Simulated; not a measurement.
Values are calculated unless marked as measured or tabulated.
All-electron atom: Bh IV in [Hg] 5f14 6p5 6d4 7s1 (not the ground configuration). Code: a radial shooting solver on a logarithmic mesh with Libxc functionals. Model: Dirac Kohn-Sham, exchange-only PBE, spin-unpolarised, spherical densities, finite nucleus; open shells fill j = l - 1/2 first; Fermi nuclear charge, rms radius 5.97 fm (estimated from 0.836 A^(1/3) + 0.57 fm).

Radial electron density D(r) = 4 pi r^2 rho(r):

r (bohr),D(r) (e/bohr)
0.002551,130.0
0.003485,157.7
0.004724,178.2
0.006453,185.6
0.008746,177.2
0.01195,161.6
0.01619,159.2
0.02212,183.5
0.02998,212.0
0.04096,204.2
0.05551,177.6
0.07583,196.9
0.1028,213.3
0.1404,160.1
0.1918,155.1
0.26,155.6
0.3552,84.12
0.4813,64.41
0.6576,56.86
0.8912,33.34
1.218,16.85
1.65,7.458
2.254,2.758
3.055,0.7640
4.174,0.09637
5.656,0.003779

D(r) has 5 maxima, at r = 0.00635, 0.0333, 0.0956, 0.227, 0.526 bohr, and minima at 0.0145, 0.0587, 0.165, 0.455 bohr, inside which lie 2.20, 10.68, 30.26, 63.63 electrons.

Timing: the run behind this took 0.13 s on one thread (processor not recorded).
